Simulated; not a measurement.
An input meant for RuCp2 (C10H10Ru) (charge 0, singlet).

```yaml
crystal:
  periodic: [false, false, false]
  atoms:
    - {symbol: Ru, position_ang: [0.000109, -0.000045, -0.000009]}
    - {symbol: C, position_ang: [0.415372, -0.602238, 1.084737]}
    - {symbol: C, position_ang: [-0.524291, -0.686653, 1.078490]}
    - {symbol: C, position_ang: [-0.820873, 0.277821, 1.256288]}
    - {symbol: C, position_ang: [0.004729, 0.857931, 1.082016]}
    - {symbol: C, position_ang: [0.811555, 0.251985, 1.086894]}
    - {symbol: H, position_ang: [0.925976, -1.330854, 1.276523]}
    - {symbol: H, position_ang: [-0.985397, -1.300644, 1.082337]}
    - {symbol: H, position_ang: [-1.326276, 0.451369, 1.259047]}
    - {symbol: H, position_ang: [0.016820, 1.393424, 1.089026]}
    - {symbol: H, position_ang: [1.545385, 0.409445, 1.281292]}
    - {symbol: C, position_ang: [0.474985, 0.568439, -1.258169]}
    - {symbol: C, position_ang: [-0.388326, 0.620392, -1.265003]}
    - {symbol: C, position_ang: [-0.821924, -0.215421, -1.086703]}
    - {symbol: C, position_ang: [-0.036606, -0.734129, -1.082323]}
    - {symbol: C, position_ang: [0.692358, -0.313479, -1.077198]}
    - {symbol: H, position_ang: [0.893180, 1.076660, -1.082249]}
    - {symbol: H, position_ang: [-0.866279, 1.175058, -1.093356]}
    - {symbol: H, position_ang: [-1.565049, -0.408346, -1.097903]}
    - {symbol: H, position_ang: [-0.076044, -1.391080, -1.271166]}
    - {symbol: H, position_ang: [1.522472, -0.509288, -1.079880]}
basis:
  gaussian: {orbitals: def2-SVPD}
magnetization: {spin_polarized: true, initial_magnetization: 0}
hamiltonian: {xc: {name: BLYP}}
scf: {lower_state_search: off}
output: {forces: true}
```

```sh
$ dft run in.yaml --threads 4 --pin off --events-out ev --progress --plain --max-ram 9574MiB
```

It prints (some lines left out):

```
Functional definition: BLYP
2642 factors; their error is unknown
mean field evaluation 1: about -12637.8340 eV, gradient 2.1e2 eV
mean field evaluation 2: about -10133.1867 eV, gradient 7.3e2 eV
mean field evaluation 4: about -12760.9127 eV, gradient 8.5e1 eV
mean field evaluation 8: about -12779.9383 eV, gradient 3.8e-1 eV
mean field evaluation 16: about -12779.8830 eV, gradient 5.4e-3 eV
a density is far from that of the atoms, so the factors are made again for it
3140 factors; integrals over basis functions are off by at most 1.2e-4 eV
mean field -12779.88292119 eV, -469.6520348379 hartree, gradient 1.2e-6 eV, S^2 0.000000; 0 other end points of the search recorded, 0 dependent functions left out
reference -12779.88333281 eV, -469.6520499647 hartree; 43, 43 occupied and 271, 271 virtual orbitals, 3140 factors
Total energy: -12779.88333281 eV, -469.6520499647 hartree
Atom 0 at     0.000109    -0.000045    -0.000009 Å, force   -22.992905    38.912074     7.520745 eV/Å
Atom 1 at     0.415372    -0.602238     1.084737 Å, force    67.293182   -96.134515    52.725582 eV/Å
Atom 2 at    -0.524291    -0.686653     1.078490 Å, force   -64.674455   -52.521326    33.319526 eV/Å
Atom 3 at    -0.820873     0.277821     1.256288 Å, force    46.941918   -14.796486    36.061945 eV/Å
Atom 4 at     0.004729     0.857931     1.082016 Å, force    -5.741322   -30.163524    33.993555 eV/Å
Atom 5 at     0.811555     0.251985     1.086894 Å, force    79.370423    42.750553    36.964301 eV/Å
Atom 6 at     0.925976    -1.330854     1.276523 Å, force     6.723235    -9.533788     1.836553 eV/Å
Atom 7 at    -0.985397    -1.300644     1.082337 Å, force   -17.428371   -24.276024     0.855772 eV/Å
Atom 8 at    -1.326276     0.451369     1.259047 Å, force  -122.549491    42.181579     1.785790 eV/Å
Atom 9 at     0.016820     1.393424     1.089026 Å, force     2.659425   128.250110     2.289544 eV/Å
Atom 10 at     1.545385     0.409445     1.281292 Å, force    27.045215     6.308478     6.755774 eV/Å
Atom 11 at     0.474985     0.568439    -1.258169 Å, force    82.889655    58.340469   -56.373275 eV/Å
Atom 12 at    -0.388326     0.620392    -1.265003 Å, force   -85.684631    72.500507   -50.957273 eV/Å
Atom 13 at    -0.821924    -0.215421    -1.086703 Å, force   -97.846437   -21.592395   -30.949650 eV/Å
Atom 14 at    -0.036606    -0.734129    -1.082323 Å, force   -51.621919  -118.806192   -41.470878 eV/Å
Atom 15 at     0.692358    -0.313479    -1.077198 Å, force   158.538330   -25.098092   -36.177741 eV/Å
Atom 16 at     0.893180     1.076660    -1.082249 Å, force    32.626056    39.414863    10.183838 eV/Å
Atom 17 at    -0.866279     1.175058    -1.093356 Å, force   -19.814437    27.340970     4.974954 eV/Å
Atom 18 at    -1.565049    -0.408346    -1.097903 Å, force   -28.747281    -7.644459    -0.904200 eV/Å
Atom 19 at    -0.076044    -1.391080    -1.271166 Å, force    -2.971656   -49.588931   -11.921170 eV/Å
Atom 20 at     1.522472    -0.509288    -1.079880 Å, force    15.985469    -5.843869    -0.513691 eV/Å
Dipole moment:    -0.087880     0.062486    -0.094093 e Å
Checks for a lower state left out: stability, starts, cluster_reference, orbital_swaps, neighbouring_geometries, increment
```

Q: What is wrong with this run?

A: The geometry is squeezed to about two thirds of its size. The run converged. The result belongs to that input, not to the species as meant.

The calculation behind this (21 atoms in its input) took 17 s of wall time on 4 threads of Intel Xeon Platinum 8488C. The host was shared, and the program was a development build.
